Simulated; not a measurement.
Geometry optimisation, DFT PBEsol, scalar-relativistic, plane waves, PAW.

The input (input.yaml):

```yaml
crystal:
  lattice:
    - [7.67918, 0.0, 0.0]
    - [3.83959, 6.650365, 0.0]
    - [0.0, 0.0, 20.128765]
  atoms:
    - { symbol: H, position: [0.1666667, 0.1666667, 0.0496801] }
    - { symbol: H, position: [0.6666667, 0.1666667, 0.0496801] }
    - { symbol: H, position: [0.1666667, 0.6666667, 0.0496801] }
    - { symbol: H, position: [0.6666667, 0.6666667, 0.0496801] }
    - { symbol: Si, position: [0.1666667, 0.1666667, 0.1242004] }
    - { symbol: Si, position: [0.6666667, 0.1666667, 0.1242004] }
    - { symbol: Si, position: [0.1666667, 0.6666667, 0.1242004] }
    - { symbol: Si, position: [0.6666667, 0.6666667, 0.1242004] }
    - { symbol: Si, position: [-0.1666667, 0.3333333, 0.1631373] }
    - { symbol: Si, position: [0.3333333, 0.3333333, 0.1631373] }
    - { symbol: Si, position: [-0.1666667, 0.8333333, 0.1631373] }
    - { symbol: Si, position: [0.3333333, 0.8333333, 0.1631373] }
    - { symbol: Si, position: [-0.1666667, 0.3333333, 0.2799482] }
    - { symbol: Si, position: [0.3333333, 0.3333333, 0.2799482] }
    - { symbol: Si, position: [-0.1666667, 0.8333333, 0.2799482] }
    - { symbol: Si, position: [0.3333333, 0.8333333, 0.2799482] }
    - { symbol: Si, position: [0.0, 0.0, 0.3188852] }
    - { symbol: Si, position: [0.5, 0.0, 0.3188852] }
    - { symbol: Si, position: [0.0, 0.5, 0.3188852] }
    - { symbol: Si, position: [0.5, 0.5, 0.3188852] }
    - { symbol: F, position: [0.5, 0.0, 0.4038382] }
    - { symbol: F, position: [0.0, 0.5, 0.4038382] }
    - { symbol: F, position: [0.5, 0.5, 0.4038382] }
    - { symbol: As, position: [0.3278683, 0.3281931, 0.3973798] }
basis:
  ecutwfc: 420.0
kpoints:
  mp_grid: { grid: [2, 2, 1] }
hamiltonian:
  xc: pbesol
  pseudopotentials: { kind: paw, paw: { folder: soft_1 } }
scf:
  occupations: { method: gaussian, width: 0.05 }
  lower_state_search: "off"
relax:
  f_tol: 0.03
  max_steps: 60
  adjacent_minimum: "off"
  constraints: [{ sites: [0, 1, 2, 3, 4, 5, 6, 7] }]
```

Command:

```bash
$ dft run input.yaml --threads 2 --pin off --max-ram 5120MiB --backend cpu --events-out ev --progress --plain --runs-dir out
```

Problem. Where does it end, and by what steps?

Solution. The run converged. Limits of this set-up: coarse k mesh, thin slab, slab without dipole correction, PAW files made for another functional. After 33 steps the energy has fallen by 4.292 eV; As24 moved furthest, 3.42 Å. Parted: Si14–As24 (2.36 → 4.02 Å). Joined: Si13–As24 (4.46 → 2.42 Å), Si17–As24 (4.64 → 2.23 Å).

| step | energy less start (eV) | largest force component (eV/Å) | accepted |
| --- | --- | --- | --- |
| 0 | 0.0000 | 1.392 | yes |
| 2 | -1.4027 | 1.113 | yes |
| 4 | -2.1048 | 1.202 | yes |
| 6 | -2.4996 | 0.491 | yes |
| 8 | -2.5788 | 0.172 | yes |
| 10 | -2.5960 | 0.092 | yes |
| 12 | -2.5991 | 0.037 | yes |
| 14 | -2.6138 | 0.284 | yes |
| 16 | -2.6870 | 0.200 | yes |
| 18 | -2.8463 | 0.312 | yes |
| 20 | -3.2078 | 0.412 | yes |
| 22 | -3.4902 | 0.864 | yes |
| 24 | -3.7287 | 0.317 | yes |
| 26 | -3.8394 | 0.744 | yes |
| 28 | -4.1372 | 0.418 | yes |
| 30 | -4.2710 | 0.207 | yes |
| 32 | -4.2645 | 0.207 | no |
| 33 | -4.2917 | 0.021 | yes |

```xyz
24
Lattice="7.6792 0.0000 0.0000 3.8396 6.6504 0.0000 0.0000 0.0000 20.1288" Properties=species:S:1:pos:R:3
H 1.920 1.108 1.000
H 5.759 1.108 1.000
H 3.840 4.434 1.000
H 7.679 4.434 1.000
Si 1.920 1.108 2.500
Si 5.759 1.108 2.500
Si 3.840 4.434 2.500
Si 7.679 4.434 2.500
Si 0.008 2.209 3.324
Si 3.833 2.217 3.253
Si 1.908 5.553 3.219
Si 5.765 5.538 3.192
Si -0.142 2.435 5.717
Si 3.665 2.267 5.595
Si 1.780 5.685 5.538
Si 5.662 5.586 5.499
Si -0.072 -0.014 6.265
Si 3.675 0.068 6.358
Si 1.855 3.512 6.376
Si 5.534 3.423 6.339
F 3.758 -0.031 7.967
F 2.077 3.858 7.951
F 5.470 3.572 7.949
As 0.440 1.461 7.854
```

Whether the end is a true minimum wasn't checked by a vibrational analysis.

Run time: 6.7 min on 2 threads of Intel(R) Xeon(R) Platinum 8259CL CPU @ 2.50GHz (Skylake/Cascade Lake) (shared host), peak memory 1.5 GiB.
